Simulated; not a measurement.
Numerical settings for neutral uranium, [Rn] 5f3 6d1 7s2. Method: Dirac Kohn-Sham, PBE, spin-unpolarised, spherical densities, point nucleus; open shells fill j = l - 1/2 first; computed with a radial shooting solver on a logarithmic mesh with Libxc functionals. The defaults (mesh step 0.008 in ln r, mesh end at 40 bohr or more with all orbitals vanishing there, Anderson mixing 0.5 over 9 steps, residual threshold near 1e-9 with the energy settled to 1e-9 hartree or 1e-11 of itself, here a cap of 100 iterations) give E = -28082.935 hartree and 6d3/2 at -2.517 eV in 15 iterations. Run on one thread of a shared host, so times are rough (Arm Neoverse V1): 0.25 s of CPU time, 0.25 s wall, 15 iterations on 2728 mesh points. Changes against that run (0 stands for a change within the tolerance of the run):

setting,iterations,converged,E (mhartree),e(6d3/2) (meV),CPU (s)
mesh step in ln r 0.005,15,yes,0,0,0.39
mesh step in ln r 0.012,15,yes,0,0,0.17
mesh step in ln r 0.003,15,yes,0,0,0.63
residual threshold 0.001,8,yes,0,-2.76,0.18
residual threshold 0.1,8,yes,0,-2.76,0.18
mixing 2.5,20,yes,0,0,0.34
"linear mixing, mixing 0.5",30,yes,0,0,0.39
"linear mixing, mixing 0.8",100,no,+5.75e+03,+1.11e+03,2.6
mixing history 20,19,yes,0,0,0.29
iteration cap 3,3,no,+30.9,-1.02e+03,0.08

No run marked as converged misses the energy by more than 1 mhartree. A mesh that ends early acts as a hard wall.
